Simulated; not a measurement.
Sc2+, 19 electrons, occupied as [Ne] 3s2 3p4 3d1 4d2 (not the ground configuration). All-electron calculation, non-relativistic Kohn-Sham, LDA (Slater exchange, Perdew-Wang correlation), spin-unpolarised, spherical densities, point nucleus. Program: a radial shooting solver on a logarithmic mesh with Libxc functionals.

Unscreened Slater integrals over Kohn-Sham orbitals (cm^-1). Empty in this configuration: 4s.

\begin{tabular}{lr}
integral & value \\ \hline
F0(4d,4d) & 50652 \\
F2(4d,4d) & 26427 \\
F4(4d,4d) & 17844 \\
F0(4d,3d) & 66886 \\
F2(4d,3d) & 14622 \\
F4(4d,3d) & 6747.6 \\
G0(4d,3d) & 5493.8 \\
G2(4d,3d) & 6012.1 \\
G4(4d,3d) & 4484.2 \\
F0(4d,3p) & 67728 \\
F2(4d,3p) & 13151 \\
G1(4d,3p) & 5565.7 \\
G3(4d,3p) & 4425.9 \\
F0(4d,3s) & 68137 \\
G2(4d,3s) & 5225.1 \\
F0(4d,4s) & 58355 \\
G2(4d,4s) & 21689 \\
F0(3d,3d) & 161710 \\
F2(3d,3d) & 77956 \\
F4(3d,3d) & 49172 \\
F0(3d,3p) & 170070 \\
F2(3d,3p) & 82833 \\
G1(3d,3p) & 102660 \\
G3(3d,3p) & 62996 \\
F0(3d,3s) & 173970 \\
G2(3d,3s) & 79001 \\
F0(3d,4s) & 91242 \\
G2(3d,4s) & 11448 \\
F0(3p,3p) & 180610 \\
F2(3p,3p) & 91285 \\
F0(3p,3s) & 184890 \\
G1(3p,3s) & 123270 \\
F0(3p,4s) & 92859 \\
G1(3p,4s) & 7824.4 \\
F0(3s,3s) & 189580 \\
F0(3s,4s) & 93448 \\
G0(3s,4s) & 5661.7 \\
F0(4s,4s) & 73679 \\
\end{tabular}

Derived for the open shells (J is the average intra-shell exchange parameter used in DFT+U). 3p: J = F2/5 = 18260 cm^-1; in LS coupling 1D lies 6 F2/25 = 21910 cm^-1 above 3P. 3d: Racah B = F2/49 - 5 F4/441 = 1033 cm^-1, C = 35 F4/441 = 3903 cm^-1, C/B = 3.78, F4/F2 = 0.631, J = (F2 + F4)/14 = 9081 cm^-1. 4d: Racah B = F2/49 - 5 F4/441 = 337.0 cm^-1, C = 35 F4/441 = 1416 cm^-1, C/B = 4.20, F4/F2 = 0.675, J = (F2 + F4)/14 = 3162 cm^-1.

Cost: the run behind this took 0.07 s of wall time on one thread (processor not recorded).
